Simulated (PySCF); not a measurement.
# Pr(III) with different ligands

Computed with PySCF 2.14.0, PBE0, def2-SVP on the ligands, density fitting, scalar-relativistic core potentials, no spin-orbit coupling, vacuum. The metal has lcecp-1-SVP with ECP48. Each complex is relaxed within the symmetry of a template of the same shape. Distances are means of the shortest metal–ligand contacts, charges and spins Mulliken's; removal energies are rigid, with the ligand's formal charge and no counterpoise, so too large; for an anion taken off a cation in vacuum most of it is the attraction of opposite charges, and multiply charged cations can part far more cheaply with an electron moved from ligand to metal. lcecp potentials hold a fixed number of 4f electrons in the core, out of states, spins and gaps.

| complex | point group | M–first ligand (Å) | charge on M (e) | dipole (D) | removal of one first-named ligand (eV) | strongest infrared band, degenerate modes summed (cm⁻¹) | unstable modes (below −25 cm⁻¹) |
| --- | --- | --- | --- | --- | --- | --- | --- |
| PrF3(H2O) | Cs | 2.110 | 1.25 | 6.86 | 10.71 | 544 | 0 |
| PrCl3(H2O) | Cs | 2.585 | 0.93 | 5.55 | 8.71 | – | 1 (soft) |
| Pr(BH4)3(H2O) | C1 | 2.364 | 0.60 | 5.53 | 7.53 | – | not given |

(1) A further member has point group Cs, M–first ligand (Å) 2.166, charge on M (e) 1.17, dipole (D) 4.99, removal of one first-named ligand (eV) 8.92, unstable modes (below −25 cm⁻¹) 3 (soft). Which complex is it?

Members with unstable modes aren't minima as they stand: saddle points kept by symmetry or, where the modes are soft, flat surfaces and noise. Moved off a saddle point of the template and relaxed again: Pr(BH4)3(H2O). One start shape was tried for each, so a minimum needn't be the lowest isomer.

## Answers

(1) Pr(OCH3)3(NH3). Other answers can fit too; this one was computed.

Timing: 15 timed runs behind this (inputs of 7 to 20 atoms) needed 1.2 s to 11 min of wall time each (median 26 s), on 2 to 4 threads of various Arm Neoverse and Intel Xeon processors. The hosts were shared with other jobs, which can slow a run.
